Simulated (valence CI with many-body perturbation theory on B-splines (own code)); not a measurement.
Results of a calculation; reference values are marked as such.
Hyperfine factors and g values of Mt⁵⁹⁺

Level of theory: configuration interaction combined with many-body perturbation theory (CI+MBPT): four valence electrons over a frozen Dirac-Fock core [Kr] 4d10, a basis of 7 s, 7 p, 7 d, 7 f, 4 g, 2 h functions for each j, with the one-electron correlation potential Σ1, the two-electron term Σ2, the three-electron term Σ3, Breit, model QED; selected CI, second order for the rest, scaled by the run's own slope (own B-spline code, finite nucleus).

The last digits are not significant, and no measured levels were compared; by estimate large intervals hold to a few tenths of a per cent, small ones and those within an open d or f shell to about a per cent. The list stops below the first excitations out of the core. The start configuration was taken from a lighter ion of the sequence.

A/g_I is the dipole constant over the nuclear g factor μ/I (μ in nuclear magnetons, uniformly magnetised nucleus), B/Q the quadrupole constant per barn. Both hold the static response of the core; the bare values leave it out. Large factors of s and p1/2 electrons are usually good to 5 to 10 %; those of open d and f shells near neutrality can be off by tens of per cent, and small factors of p3/2, d and f electrons come from cancelling terms and can be off by a factor of two or in sign, in half-filled shells by more. B is blank for J = 1/2, where it vanishes, and for nearly pure S terms. Energies count from the lowest level. Levels with J = 0 are left out.

Levels are named by their leading jj configuration (3d3/2^4 stands for four electrons in 3d with j = 3/2), which in mixed levels can hold well under half, so a name can repeat and another be missing. Letters in brackets count levels of one name in rising energy.

| Level | E (cm⁻¹) | g | A/g_I (MHz) | A/g_I bare | B/Q (MHz/b) | B/Q bare |
| --- | --- | --- | --- | --- | --- | --- |
| (4f5/2^4) J=4 | 0 | 0.793 | 26700 | 26100 | -21600 | -19600 |
| (4f5/2^4) J=2 | 56792 | 0.849 | 25700 | 25600 | 17700 | 16100 |
| (4f5/2^3 4f7/2) J=5 [a] | 267300 | 0.947 | 20300 | 20600 | -15000 | -13700 |
| (4f5/2^3 4f7/2) J=4 [a] | 299000 | 0.940 | 21400 | 21800 | -19400 | -17400 |
| (4f5/2^3 4f7/2) J=1 [a] | 314190 | 0.278 | 50300 | 47400 | 4040 | 3590 |
| (4f5/2^3 4f7/2) J=6 [a] | 320050 | 0.959 | 20300 | 20600 | 125 | -39.2 |
| (4f5/2^3 4f7/2) J=7 | 326710 | 0.974 | 19900 | 20400 | 15000 | 13200 |
| (4f5/2^3 4f7/2) J=3 [a] | 329630 | 0.935 | 21800 | 22200 | -19100 | -17100 |
| (4f5/2^3 4f7/2) J=8 | 331180 | 0.985 | 19600 | 20200 | 30400 | 26700 |
| (4f5/2^3 4f7/2) J=2 [a] | 333810 | 0.784 | 27700 | 27200 | -8430 | -7390 |
| (4f5/2^3 4f7/2) J=3 [b] | 341830 | 1.070 | 15300 | 16200 | 21800 | 19600 |
| (4f5/2^3 4f7/2) J=2 [b] | 356790 | 1.268 | 7840 | 9950 | -8830 | -8330 |
| (4f5/2^3 4f7/2) J=5 [b] | 378210 | 1.035 | 17200 | 18000 | 4860 | 3830 |
| (4f5/2^3 4f7/2) J=4 [b] | 412790 | 1.096 | 14600 | 15700 | 27500 | 24300 |
| (4f5/2^3 4f7/2) J=1 [b] | 440490 | 1.490 | -4330 | -1610 | 7250 | 6400 |
| (4f5/2^3 4f7/2) J=4 [c] | 469490 | 1.059 | 16300 | 17200 | 9220 | 8100 |
| (4f5/2^3 4f7/2) J=6 [b] | 469700 | 1.033 | 17600 | 18400 | 31300 | 27600 |
| (4f5/2^3 4f7/2) J=5 [c] | 502770 | 1.076 | 16200 | 17300 | 49100 | 44000 |
| (4f5/2^3 4f7/2) J=3 [c] | 503210 | 1.116 | 13500 | 14700 | 4990 | 4260 |
| (4f5/2^3 4f7/2) J=2 [c] | 504790 | 1.218 | 8470 | 10100 | 22600 | 20300 |
| (4f5/2^2 4f7/2^2) J=6 [a] | 564880 | 1.020 | 17000 | 17500 | -8310 | -7580 |
| (4f5/2^2 4f7/2^2) J=7 [a] | 595210 | 1.042 | 16700 | 17400 | 3010 | 2440 |
| (4f5/2^2 4f7/2^2) J=8 [a] | 607190 | 1.051 | 16500 | 17400 | 15300 | 13200 |
| (4f5/2^2 4f7/2^2) J=4 [a] | 614860 | 0.993 | 19200 | 19800 | -18900 | -16700 |
| (4f5/2^2 4f7/2^2) J=5 [a] | 616390 | 1.077 | 14700 | 15500 | -7530 | -7030 |
| (4f5/2^2 4f7/2^2) J=2 [a] | 624390 | 0.978 | 19400 | 19800 | 3330 | 2800 |
| (4f5/2^2 4f7/2^2) J=3 [a] | 628580 | 0.960 | 20000 | 20300 | -14300 | -12800 |
| (4f5/2^2 4f7/2^2) J=1 [a] | 640000 | 1.001 | 18900 | 19600 | -2560 | -2380 |
| (4f5/2^2 4f7/2^2) J=2 [b] | 642630 | 1.322 | 3830 | 5870 | 2680 | 2380 |
| (4f5/2^2 4f7/2^2) J=9 | 643160 | 1.027 | 17300 | 18100 | 43300 | 38500 |
| (4f5/2^2 4f7/2^2) J=8 [b] | 649460 | 1.007 | 18100 | 18700 | 23000 | 20700 |
| (4f5/2^2 4f7/2^2) J=4 [b] | 653990 | 1.200 | 9200 | 10700 | 5600 | 4550 |
| (4f5/2^2 4f7/2^2) J=6 [b] | 664480 | 1.023 | 17600 | 18300 | 210 | 162 |
| (4f5/2^2 4f7/2^2) J=5 [b] | 665070 | 1.026 | 17900 | 18700 | -5800 | -5190 |
| (4f5/2^2 4f7/2^2) J=2 [c] | 666650 | 0.721 | 31500 | 30800 | 1610 | 1730 |
| (4f5/2^2 4f7/2^2) J=4 [c] | 669370 | 1.086 | 13500 | 14300 | 17400 | 15600 |
| (4f5/2^2 4f7/2^2) J=3 [b] | 675920 | 1.152 | 11000 | 12200 | 11100 | 9980 |
| (4f5/2^2 4f7/2^2) J=7 [b] | 676410 | 1.029 | 17700 | 18500 | 14000 | 12500 |

Cost: the run behind this took 2.2 min of wall time on one thread of Intel Xeon at 2.3 GHz. The host was shared, so the time is rough.
